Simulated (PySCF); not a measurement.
## Why did this PySCF run fail?

```python
from pyscf import gto, scf, mp

mol = gto.M(
    atom='Re 0 0 0; F 0 1.862 0.1437; F 0 -1.862 -0.1437; F 1.8676 0 0; F -1.8676 0 0',
    basis='def2-svp',
    ecp={'Re': 'def2-svp'},
    charge=0,
    spin=3,
    symmetry=True,
    verbose=3,
)
mf = scf.UHF(mol)
mf.level_shift = 0.3
mf.kernel()
mp.MP2(mf, frozen=111).kernel()
mf.dip_moment()
print('orbital energies (hartree):', [e[max(0, n-3):n+3].round(4) for e, n in zip(mf.mo_energy, mol.nelec)])
```

```bash
$ python input.py
```

The log, shortened:

```
converged SCF energy = -475.053241232049  <S^2> = 3.7637089  2S+1 = 4.0068486
Traceback (most recent call last):
  File "input.py", line 15, in <module>
    mp.MP2(mf, frozen=111).kernel()
  File "pyscf/mp/mp2.py", line 634, in kernel
    eris = self.ao2mo(mo_coeff)
           ^^^^^^^^^^^^^^^^^^^^
  File "pyscf/mp/ump2.py", line 474, in ao2mo
    return _make_eris(self, mo_coeff, verbose=self.verbose)
           ^^^^^^^^^^^^^^^^^^^^^^^^^^^^^^^^^^^^^^^^^^^^^^^^
  File "pyscf/mp/ump2.py", line 574, in _make_eris
    eris.ovov = ao2mo.general(mp._scf._eri, (orboa,orbva,orboa,orbva))
                ^^^^^^^^^^^^^^^^^^^^^^^^^^^^^^^^^^^^^^^^^^^^^^^^^^^^^^
  File "pyscf/ao2mo/__init__.py", line 304, in general
    return incore.general(eri_or_mol, mo_coeffs, *args, **kwargs)
           ^^^^^^^^^^^^^^^^^^^^^^^^^^^^^^^^^^^^^^^^^^^^^^^^^^^^^^
  File "pyscf/ao2mo/incore.py", line 134, in general
    eri1 = half_e1(eri_ao, mo_coeffs, compact)
           ^^^^^^^^^^^^^^^^^^^^^^^^^^^^^^^^^^^
  File "pyscf/ao2mo/incore.py", line 197, in half_e1
    ijmosym, nij_pair, moij, ijshape = _conc_mos(mo_coeffs[0], mo_coeffs[1], compact)
                                       ^^^^^^^^^^^^^^^^^^^^^^^^^^^^^^^^^^^^^^^^^^^^^^
  File "pyscf/ao2mo/incore.py", line 249, in _conc_mos
    if compact and iden_coeffs(moi, moj):
                   ^^^^^^^^^^^^^^^^^^^^^
  File "pyscf/ao2mo/incore.py", line 241, in iden_coeffs
    (mo1.shape==mo2.shape and abs(mo1-mo2).max() < 1e-13))
                              ^^^^^^^^^^^^^^^^^^
  File "numpy/_core/_methods.py", line 41, in _amax
    return umr_maximum(a, axis, None, out, keepdims, initial, where)
           ^^^^^^^^^^^^^^^^^^^^^^^^^^^^^^^^^^^^^^^^^^^^^^^^^^^^^^^^^
ValueError: zero-size array to reduction operation maximum which has no identity
```

Task: Which setting is at fault, why, and what does a mended input give?

Result: The frozen orbitals (111): freezing this many orbitals leaves no occupied orbital to correlate. With this edit
```diff
- mp.MP2(mf, frozen=111).kernel()
+ mp.MP2(mf, frozen=4).kernel()
```
the run finishes: E(SCF) = -475.053241 Eh, E(MP2) − E(SCF) = -1.04231 Eh, ⟨S²⟩ = 3.764, μ(SCF) = 0.00 D.

No search for the lowest solution was made, and open d or f shells often end in a higher one.

Of two timed runs behind this (inputs of 5 atoms; 1 unconverged or failed), the shorter lasted 3.4 s of wall time and the longer 5.3 s, on one thread (processor not recorded).
